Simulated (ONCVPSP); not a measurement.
**Bk: excitation energies, all-electron against ONCV**

- Element: Bk
- Generator: ONCVPSP 4.0.1
- Type: optimised norm-conserving Vanderbilt (ONCV)
- Functional: PBE
- Relativity: fully relativistic
- Frozen core: [Xe] 4f14 5d10
- Valence charge: 19
- Reference configuration: 5f9 6s2 6p6 (charge +2)
- Partial waves: 6s: rc 1.40 bohr, ncon 4, nbas 8, qcut 3.9 1/bohr, 2 projectors, debl 0.9 Ha; 6p: rc 2.35 bohr, ncon 4, nbas 7, qcut 7.1 1/bohr, 2 projectors, debl 2.3 Ha; d scattering state at 0.14 Ha: rc 1.80 bohr, ncon 4, nbas 8, qcut 5.7 1/bohr, 1 projector; 5f: rc 1.40 bohr, ncon 3, nbas 7, qcut 12.7 1/bohr, 2 projectors, debl 3 Ha
- Local potential: polynomial inside 1.35 bohr (lpopt 5, dvloc0 -1 Ha)
- Core correction: polynomial model core, fcfact 0.25

Open shells are filled in proportion to 2j + 1.

In the s channel the program set the typed energies aside and used -2.508, 0.250 Ha. In the d channel the program set the typed energies aside and used 0.050 Ha (j = l + 1/2; the other j can differ).

Energies are relative to the spin-unpolarised reference configuration 5f9 6s2 6p6; without spin polarisation the order of configurations can differ from experiment.

| valence configuration | charge | ΔE all-electron (eV) | error AE − PS (meV) |
| --- | --- | --- | --- |
| 5f9 6s2 6p6 7s2 | 0 | -18.739 | +1.2 |
| 5f9 6s2 6p6 7s1 | +1 | -12.191 | +1.4 |

(1) What are ΔE and the potential's error for 5f9 6s2 6p6 7s1.5?

(2) What are ΔE and the potential's error for 5f8 6s2 6p6?

Levels in the configuration 5f8 6s2 6p6:

| level | all-electron (eV) | pseudo (eV) |
| --- | --- | --- |
| 5f j=7/2 | -30.835 | -30.860 |
| 5f j=5/2 | -32.412 | -32.439 |
| 6s j=1/2 | -82.003 | -82.014 |
| 6p j=3/2 | -47.399 | -47.394 |
| 6p j=1/2 | -60.421 | -60.493 |

Note: ghosts flagged at negative energy: s at -6.4 eV (a further GHOST(-) flag falls on a real empty level of the atom); GHOST(+) flagged for p3/2 at 63.9 eV, p1/2 at 108.8 eV. A true bound ghost makes a file unfit for plane-wave use.

Answers

(1) ΔE = -16.128 eV all-electron; the error (AE − PS) is +1.7 meV.

(2) ΔE = 24.315 eV all-electron; the error (AE − PS) is -11 meV.

Run time: the ONCVPSP run behind this needed 7.4 s on one thread (processor not recorded).
